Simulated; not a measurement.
The numbers below are computed, except where a source is named.
Species: Lv I. Configuration: [Rn] 5f14 6d9 7s2 7p4 7d1 (a chosen configuration; the ground configuration is not known). Code: a radial shooting solver on a logarithmic mesh with Libxc functionals. Model: scalar-relativistic Kohn-Sham, HCTH/407, spin-unpolarised, spherical densities, point nucleus.

Normalised radial functions P(r) = r R(r), r in bohr:

```
   r/bohr * 5f, o 7p (the largest magnitude, 1.37, reaches the edge; | marks zero, & curves that meet)
0.0004332                             &
 0.000616                             &
0.0008759                             &
 0.001256                             &
 0.001785                             &
 0.002538                             &
 0.003609                             &
 0.005173                             *o
 0.007356                             *o
  0.01046                             *o
  0.01487                             * o
  0.02115                             * o
  0.03031                             |&
   0.0431                             o *
  0.06129                           o |   *
  0.08714                           o |        *
   0.1249                             o              *
   0.1776                             |  o            *
   0.2525                             |o    *
   0.3591               *         o   |
   0.5106  *                        o |
   0.7318     *                       |     o
    1.041                 *           |    o
     1.48                       o  *  |
    2.104                o            *
    3.016                 o           *
    4.288                       o     *
    6.097                           o *
    8.669                             &
    12.33                             &
    17.67                             &
    25.12                             &
```

5f: eigenvalue -136.58 eV, 1 radial node at r = 0.283 bohr, <r> = 0.638 bohr, 90 % of the charge inside 0.951 bohr. 7p: eigenvalue -9.373 eV, 5 radial nodes at r = 0.0430, 0.122, 0.269, 0.557, 1.24 bohr, <r> = 2.74 bohr, 90 % of the charge inside 4.02 bohr.

Cost: the run behind this took 0.38 s (wall time) on one thread (processor not recorded).
